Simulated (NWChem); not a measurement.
System: C$_{3}$H$_{2}$N$_{2}$O; SMILES N#C/C=N/C=O

Here is an NWChem input.

```
start job
memory heap 200 mb stack 900 mb global 1100 mb
geometry units angstroms noautosym nocenter noautoz
  N     -0.063865     2.951227     0.167584
  C     -0.136149     1.804252     0.024918
  C     -0.271615     0.386166    -0.186050
  N      0.640998    -0.417959     0.172559
  C      0.432848    -1.795452     0.023896
  O     -0.509302    -2.386812     0.470458
  H     -1.210323     0.059425    -0.669018
  H      1.280099    -2.290214    -0.503246
end
basis spherical
  * library 6-31g*
end
dft
  xc b3lyp
  iterations 150
end
property
  shielding
end
task dft property
```

The geometry was optimised at PBE0/def2-SVP.

GIAO values for the isolated, static molecule; σ is the absolute isotropic shielding, δ = σ(reference) − σ with the isolated reference molecule computed at the same levels (13C: tetramethylsilane, 1H: tetramethylsilane, 15N: ammonia, 17O: water).

Atoms are numbered as in the input.

Predict the main results of this run. (B3LYP/6-31G* (spherical d), GIAO.) Quantities: δ N1 (ppm); δ C2 (ppm); δ C3 (ppm); δ N4 (ppm); δ C5 (ppm); δ O6 (ppm); δ H7 (ppm).


| Property | Value |
|---|---|
| δ N1 (ppm) | 285.3 |
| δ C2 (ppm) | 102.1 |
| δ C3 (ppm) | 129.4 |
| δ N4 (ppm) | 387.9 |
| δ C5 (ppm) | 161.2 |
| δ O6 (ppm) | 508.3 |
| δ H7 (ppm) | 7.20 |
